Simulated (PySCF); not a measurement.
Species: (Me2Al-mu-OEt)2, C8H22Al2O2.
Structure used (PBE0-D3(BJ)/def2-SVP), in Å, numbered top down from 1:
```
atom  x, y, z in Å
Al1   -0.6345    1.2756   -0.2924
C2    -0.5298    2.0086   -2.1078
C3    -1.5832    2.2113    1.1458
O4     0.9981    0.5909    0.3054
C5     2.1890    1.2582    0.6730
C6     3.1382    1.3909   -0.4975
Al7    0.6083   -1.2355    0.2844
C8     0.5172   -1.9449    2.1106
C9     1.5390   -2.1999   -1.1467
O10   -1.0234   -0.5528   -0.3211
C11   -2.2125   -1.2200   -0.6925
C12   -3.0827   -1.5213    0.5079
H13   -0.0579    3.0065   -2.1221
H14    0.0530    1.3587   -2.7812
H15   -1.5285    2.1364   -2.5604
H16   -1.1802    3.2224    1.3280
H17   -1.5302    1.6608    2.0999
H18   -2.6520    2.3467    0.9041
H19    1.9257    2.2519    1.0750
H20    2.6633    0.7025    1.5005
H21    2.6698    1.9573   -1.3166
H22    3.4199    0.4011   -0.8875
H23    4.0569    1.9161   -0.1946
H24    0.1461   -2.9839    2.1380
H25   -0.1441   -1.3414    2.7547
H26    1.5105   -1.9596    2.5918
H27    1.0740   -3.1794   -1.3537
H28    1.5414   -1.6333   -2.0928
H29    2.5911   -2.4099   -0.8867
H30   -1.9449   -2.1492   -1.2251
H31   -2.7565   -0.5907   -1.4182
H32   -4.0008   -2.0435    0.1980
H33   -2.5489   -2.1592    1.2284
H34   -3.3691   -0.5927    1.0244
```

Computed, not measured: TDDFT B3LYP/def2-SVPD, vertical, gas phase, core orbitals frozen in the response in PySCF.

Computed states:

```json
{"state": "S1", "E (eV)": "5.79", "f": "0.091"}
{"state": "S2", "E (eV)": "6.04", "f": "0.0000"}
{"state": "S3", "E (eV)": "6.21", "f": "0.0000"}
{"state": "S4", "E (eV)": "6.37", "f": "0.0001"}
{"state": "S5", "E (eV)": "6.53", "f": "0.0007"}
{"state": "S6", "E (eV)": "6.62", "f": "0.048"}
{"state": "S7", "E (eV)": "6.75", "f": "0.0000"}
{"state": "S8", "E (eV)": "6.89", "f": "0.050"}
{"state": "S9", "E (eV)": "7.10", "f": "0.0011"}
{"state": "S10", "E (eV)": "7.25", "f": "0.0003"}
{"state": "S11", "E (eV)": "7.27", "f": "0.044"}
{"state": "S12", "E (eV)": "7.30", "f": "0.0000"}
{"state": "S13", "E (eV)": "7.31", "f": "0.0022"}
{"state": "S14", "E (eV)": "7.37", "f": "0.018"}
{"state": "S15", "E (eV)": "7.39", "f": "0.0002"}
```

Each state is given a Gaussian of 0.5 eV full width at half maximum, with ε(max) = 2.175×10⁸ f / Δν̃ (Δν̃ the width in cm⁻¹). The width is an assumption, not a result. The curve ends short of the highest state used, and states not computed would add to its high-energy end.

Q: Give the broadened spectrum and its maxima.

A: 
| E (eV) | ε (L mol⁻¹ cm⁻¹) |
| --- | --- |
| 5.04 | 10 |
| 5.08 | 19 |
| 5.12 | 35 |
| 5.16 | 62 |
| 5.20 | 106 |
| 5.24 | 175 |
| 5.28 | 279 |
| 5.32 | 430 |
| 5.36 | 641 |
| 5.41 | 1002 |
| 5.45 | 1377 |
| 5.49 | 1826 |
| 5.53 | 2337 |
| 5.57 | 2887 |
| 5.61 | 3442 |
| 5.65 | 3961 |
| 5.69 | 4399 |
| 5.73 | 4716 |
| 5.77 | 4879 |
| 5.81 | 4872 |
| 5.85 | 4697 |
| 5.89 | 4372 |
| 5.94 | 3809 |
| 5.98 | 3286 |
| 6.02 | 2750 |
| 6.06 | 2244 |
| 6.10 | 1804 |
| 6.14 | 1456 |
| 6.18 | 1216 |
| 6.22 | 1092 |
| 6.26 | 1082 |
| 6.30 | 1182 |
| 6.34 | 1378 |
| 6.38 | 1658 |
| 6.42 | 2001 |
| 6.47 | 2488 |
| 6.51 | 2896 |
| 6.55 | 3295 |
| 6.59 | 3665 |
| 6.63 | 3986 |
| 6.67 | 4247 |
| 6.71 | 4441 |
| 6.75 | 4563 |
| 6.79 | 4620 |

Maxima: 214 nm (5.79 eV), ε about 4900, made up of S1 (100%) (ε in L mol⁻¹ cm⁻¹; maxima over ε = 5, shares over 10%). At its high-energy end, 6.79 eV, the curve is still rising (ε about 4600, from S6 and S8).

Q: Coming from long wavelengths, where does ε first pass 100 L mol⁻¹ cm⁻¹?

A: At about 239 nm (5.20 eV), 0.59 eV below S1.

Q: What would ε be at 5.79 eV, the highest of these maxima, with half the width (0.25 eV)?

A: About 9790 L mol⁻¹ cm⁻¹ against 4900, a factor of about 2.00; a lone state at its own centre would give exactly 2.

Q: On this curve, what absorbance would a 10⁻⁴ mol/L sample give at 193 nm over a 1 cm path?

A: 193 nm is 6.424 eV, where ε is about 2000 L mol⁻¹ cm⁻¹, so A = ε c l ≈ 0.2 (Beer–Lambert, with the gas-phase spectrum and the assumed width).

On 2 threads of an Intel Xeon 6975P-C, no GPU, shared host with 192 logical CPUs at a one-minute load of 26, this took 2.2 min wall, 4.8 min CPU (with the writing of density and orbital grids) and 2.8 GiB of memory at its peak.

One conformer stands for the species.
